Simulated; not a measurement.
Species: No86+. Configuration: [Ne] 3s2 3p4.

Calculated with a radial shooting solver on a logarithmic mesh with Libxc functionals: Dirac Kohn-Sham, PBE, spin-unpolarised, spherical densities, point nucleus; open shells are shared between the two j in proportion to 2j + 1.

Energy parts (hartree):
total: -26499.2216
kinetic: 37522.2838
electron-nucleus: -65775.8619
Hartree: 2023.7862
exchange-correlation: -269.4296

Orbitals (lengths in bohr, moments of r in powers of bohr):
| orbital | occ. | eigenvalue (hartree) | <1/r> |
|---|---|---|---|
| 1s1/2 | 2 | -5828.352 | 151.5 |
| 2s1/2 | 2 | -1376.625 | 39.59 |
| 2p1/2 | 2 | -1344.363 | 39.28 |
| 2p3/2 | 4 | -1101.044 | 25.98 |
| 3s1/2 | 2 | -545.8175 | 15.12 |
| 3p1/2 | 1.33333 | -534.0468 | 14.96 |
| 3p3/2 | 2.66667 | -467.7828 | 11.28 |

The highest occupied level is 3p3/2 at -12729.0 eV. The density falls to 0.001 e/bohr^3 at r = 0.40 bohr.

Cost: the calculation behind this took 0.06 s on one thread (processor not recorded).
